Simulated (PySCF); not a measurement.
What moves σ(N)?

GIAO PBE0/pcSseg-1 on GFN2-xTB geometries (PySCF 2.14, gas phase, non-relativistic):

```csv
SMILES,HOMO–LUMO gap (eV),σ(N) (ppm)
[SiH3]N([SiH3])C1=C[SiH2]S1,5.32,182.8
[H]/N=C\C1=C[SiH2]S1,4.75,-100.3
N#CC1=C[SiH2]S1,4.84,-58.5
C1=C(n2cccc2)S[SiH2]1,5.30,54.8
C=NC1=C[SiH2]S1,4.55,-122.3
```

Problem. Fit σ(N) as a line in the HOMO–LUMO gap. How well does it hold?

Solution. σ = -1713.5 + 344.3 x, with x in eV; correlation +0.93, rms deviation 41.5 ppm, largest 64.8 ppm at `[SiH3]N([SiH3])C1=C[SiH2]S1`. A larger gap weakens the paramagnetic term, which raises σ.

Problem. A further member, `C/N=C\C1=C[SiH2]S1`, has x = 4.62. What does the line predict, and what does the calculation give?

Solution. The line gives -122.8 ppm; the calculation -142.8 ppm, a difference of -20.0 ppm, within the usual scatter of the fit.

Cost: 6 timed runs behind this (PBE0/pcSseg-1 NMR shielding; inputs of 9 to 16 atoms) took 25 to 67 s of wall time each (median 38 s), on one thread of Arm Neoverse N1. The hosts were shared with other jobs.
